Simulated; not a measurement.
Md, configuration [Rn] 5f13 7s1.5 7p0.5 (fractional occupations, a model configuration).

Calculated with a radial shooting solver on a logarithmic mesh with Libxc functionals: scalar-relativistic Kohn-Sham, PBE, spin-polarised, spherical densities, finite nucleus; open shells are filled with parallel spins first (spin-orbit coupling, left out, can overturn this in heavy ions); Fermi nuclear charge, rms radius 5.89 fm (estimated from 0.836 A^(1/3) + 0.57 fm).

Energy parts (eV):
part                       energy
total                  -968952.84
kinetic                1190494.41
electron-nucleus      -2500139.74
Hartree                 355954.95
exchange-correlation    -15262.46

Orbitals (lengths in bohr, moments of r in powers of bohr; <r^-3> diverges for s and p1/2):
| orbital | occ. | eigenvalue (eV) | <r^-3> |
|---|---|---|---|
| 1s up | 1 | -146210.6 | - |
| 1s down | 1 | -146210.6 | - |
| 2s up | 1 | -28370.39 | - |
| 2s down | 1 | -28370.38 | - |
| 2p up | 3 | -22697.97 | 71460 |
| 2p down | 3 | -22697.96 | 71460 |
| 3s up | 1 | -7369.087 | - |
| 3s down | 1 | -7368.940 | - |
| 3p up | 3 | -5827.094 | 17990 |
| 3p down | 3 | -5826.936 | 17990 |
| 3d up | 5 | -4677.188 | 1817 |
| 3d down | 5 | -4677.062 | 1817 |
| 4s up | 1 | -1973.915 | - |
| 4s down | 1 | -1973.820 | - |
| 4p up | 3 | -1472.199 | 4968 |
| 4p down | 3 | -1472.120 | 4968 |
| 4d up | 5 | -1033.969 | 465.5 |
| 4d down | 5 | -1033.881 | 465.5 |
| 4f up | 7 | -593.6564 | 107.7 |
| 4f down | 7 | -593.5152 | 107.7 |
| 5s up | 1 | -454.7840 | - |
| 5s down | 1 | -454.3559 | - |
| 5p up | 3 | -293.4918 | 1292 |
| 5p down | 3 | -292.9508 | 1293 |
| 5d up | 5 | -142.8407 | 101.9 |
| 5d down | 5 | -142.2212 | 102.0 |
| 6s up | 1 | -62.9604 | - |
| 6s down | 1 | -62.4198 | - |
| 6p up | 3 | -26.4856 | 184.8 |
| 6p down | 3 | -26.0659 | 183.9 |
| 5f up | 7 | -6.7004 | 12.23 |
| 5f down | 6 | -6.0986 | 12.19 |
| 7s up | 1 | -4.9267 | - |
| 7s down | 0.5 | -4.4013 | - |
| 7p up | 0.5 | -1.4412 | 8.036 |
| 7p down | 0 | -0.9148 | 7.785 |

The highest occupied level is 7p up at -1.441 eV. The spin density at the nucleus is 135.8 e/bohr^3 (1s 0.4, 2s -0.7, 3s -5.7, 4s 5.4, 5s -17.5, 6s 13.7, 7s 140.2). Spin moment in Bohr magnetons: 2. Summed over all electrons, <r^2> = 97.64 bohr^2, which gives a Langevin (diamagnetic) susceptibility term of -77.3 x 10^-6 cm^3/mol. The electron density at the nucleus is 1.496e+07 e/bohr^3 (large components only).

The calculation behind this took 0.39 s on one thread (processor not recorded).
